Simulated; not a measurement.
All-electron atom: Cl2+ in [Ne] 3s2 3p3. All-electron calculation, scalar-relativistic Kohn-Sham, LDA (Slater exchange, Perdew-Wang correlation), spin-polarised, spherical densities, finite nucleus; open shells are filled with parallel spins first; Fermi nuclear charge, rms radius 3.3654 fm. Program: a radial shooting solver on a logarithmic mesh with Libxc functionals.

Local quantities along the radius. ELF = 1/(1 + alpha^2) is the electron localisation function; alpha = (tau - tau_W)/tau_unif compares the Pauli kinetic energy density with that of the uniform gas (summed over spins). tau is taken from the large components.

```
   r/bohr * ELF (the largest magnitude, 1, reaches the edge; | marks zero)
 0.004868 |                                                      *
 0.006239 |                                                      *
 0.007994 |                                                      *
  0.01024 |                                                      *
  0.01313 |                                                      *
  0.01682 |                                                      *
  0.02156 |                                                      *
  0.02763 |                                                      *
   0.0354 |                                                      *
  0.04573 |                                                      *
   0.0586 |                                                     *
  0.07509 |                                                  *
  0.09623 |                                     *
   0.1233 |                  *
    0.158 |            *
   0.2025 |                     *
   0.2595 |                                      *
   0.3325 |                                             *
   0.4261 |                                              *
   0.5461 |                                     *
   0.6998 |          *
   0.8967 |        *
    1.149 |                                     *
    1.473 |                                                *
    1.887 |                                               *
    2.418 |                                      *
    3.099 |               *
    3.971 | *
    5.089 *
```

On this mesh the ELF has minima near r = 0.16, 0.80 bohr, which separate the shells, and maxima near 0.37 (0.86), 1.7 (0.90).

Time and hardware: the run behind this took 0.16 s of wall time on one thread (processor not recorded).
